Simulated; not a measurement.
Reactions of H6SeSi2, SMILES `[SiH3][SiH2][SeH]`.

Computed with an electronic-structure code on PBE0-D4/def2-TZVP structures; ΔE is electronic, products minus reactants. CCSD(T)/CBS is the MP2 limit (def2-TZVPP, def2-QZVPP) plus CCSD(T) − MP2 in def2-TZVPP, frozen cores. This one scheme is used for every species. DFT in def2-TZVPP. B3LYP here is the variant with VWN-RPA as its local correlation; programs differ in this. def2 core potentials past Kr. For Ge, Se, Te outer-core shells are correlated without core-valence functions, which leaves a few kJ/mol of doubt a bond. Scalar relativity is left out up to krypton. Each species was taken in one conformer, which may not be the lowest. Close contacts that the SMILES don't draw, and that count in the energies: Se···B 2.25 Å in `B[SiH](F)[SeH]`.

```csv
reaction,B3LYP-D4 (kJ/mol),CCSD(T)/CBS(def2) (kJ/mol)
`[SiH3][SiH2][SeH]` + `ClC[TeH]` → `[SiH3][Te]CCl` + `[SiH3][SeH]`,-50,-55
`[SiH3][SiH2][SeH]` + `B[Si](O)(F)Cl` → `B[Si](F)(Cl)O[SiH3]` + `[SiH3][SeH]`,-98,-98
`[SiH3][SiH2][SeH]` + `[OH][Al]([OH])[Cl]` → `O[SiH2][SiH2][SeH]` + `[OH][AlH][Cl]`,48,50
`[SiH3][SiH2][SeH]` + `P[SeH]` → `P[Se][SiH2][SeH]` + SiH₄,-63,-66
`[SiH3][SiH2][SeH]` + `BNC=C` → `BN(C=C)[SiH2][SiH3]` + H₂Se,35,34
`[SiH3][SiH2][SeH]` + `N[SiH2][SiH2][SiH3]` → `N[SiH2][SiH2][SeH]` + trisilane,-6,-5
`[SiH3][SiH2][SeH]` + PH₃ → `P[SiH2][SeH]` + SiH₄,-18,-20
`[SiH3][SiH2][SeH]` + `C[B]([AlH2])[GeH3]` → `C[B]([GeH3])[SeH]` + `[AlH2][SiH2][SiH3]`,-72,-75
`[SiH3][SiH2][SeH]` + `[CH3][Ge]([CH3])([F])[Cl]` → `[CH3][Ge]([CH3])([Cl])[SeH]` + `F[SiH2][SiH3]`,-49,-48
`[SiH3][SiH2][SeH]` + `B[SiH](F)[SiH2]N` → `N[SiH2][SiH2][SiH3]` + `B[SiH](F)[SeH]`,-29,-32
```

Largest T1 diagnostic: 0.014, for `BN(C=C)[SiH2][SiH3]`.

Wall-clock times of runs on species here (3 to 16 atoms): PBE0-D4/def2-TZVPP single point (28 runs), 0.45 to 19 s each on 2 to 4 threads, plus one NVIDIA H100 GPU for one of the runs; PBE0-D4/def2-TZVP vibrational analysis (18 runs), 4.5 s to 7.7 min each on 2 to 4 threads, plus one NVIDIA H100 GPU for one of the runs. They ran on various AMD EPYC, Arm Neoverse and Intel Xeon processors (where recorded). Some hosts and some GPUs were shared, and the program was a development build.
